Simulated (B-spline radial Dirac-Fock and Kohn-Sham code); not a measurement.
Levels of muonic ²¹¹Rn

Nucleus: ²¹¹Rn, Fermi distribution (skin thickness 2.3 fm), rms radius 5.585 fm (measured, Angeli and Marinova 2013).

Level of theory: the Dirac equation of a negative muon with reduced mass in the field of a spherical finite nucleus, with the Uehling potential to all orders; nuclear polarisation, deformation, hyperfine structure, self-energy, higher-order vacuum polarisation, relativistic recoil and electron screening are left out; a radial B-spline solver.

```
 level  binding (keV)  point nucleus, no QED (keV)  vacuum polarisation (keV)  ⟨r⟩ (fm)
 1s1/2          11280                        23380                     70.904       8.1
 2s1/2           3897                         6018                     21.074      23.5
 2p1/2           5266                         6018                     35.606      14.8
 2p3/2           5061                         5334                     32.848      15.5
 3s1/2           1921                         2595                      8.304      48.0
 3p1/2           2345                         2595                     11.964      36.6
 3p3/2           2293                         2391                     11.393      37.5
 3d3/2           2397                         2391                     11.984      29.6
 3d5/2           2345                         2336                     11.183      30.6
 4d3/2           1343                         1342                      5.209      60.0
 4d5/2           1322                         1319                      4.909      61.1
 4f5/2           1323                         1319                      4.330      52.1
 4f7/2           1312                         1308                      4.196      52.9
 5f5/2          846.3                        844.1                      2.184      91.6
 5f7/2          840.6                        838.5                      2.120      92.4
 5g7/2          840.3                        838.5                      1.837      80.6
 5g9/2          836.9                        835.1                      1.807      81.1
 6g7/2          583.5                        582.5                      1.017     129.2
 6g9/2          581.5                        580.5                      1.000     129.8
 6h9/2          581.4                        580.5                      0.851     114.9
6h11/2          580.1                        579.2                      0.843     115.4
```

Q: By how much does the finite nuclear size lower the 1s binding energy?

A: By 12170 keV, 52.06 % of the point-nucleus value (point value plus vacuum polarisation less the binding energy). The 1s orbit has ⟨r⟩ = 8.1 fm.

Values without a named source are computed, but for edge energies of neutral atoms, which are taken from tables.
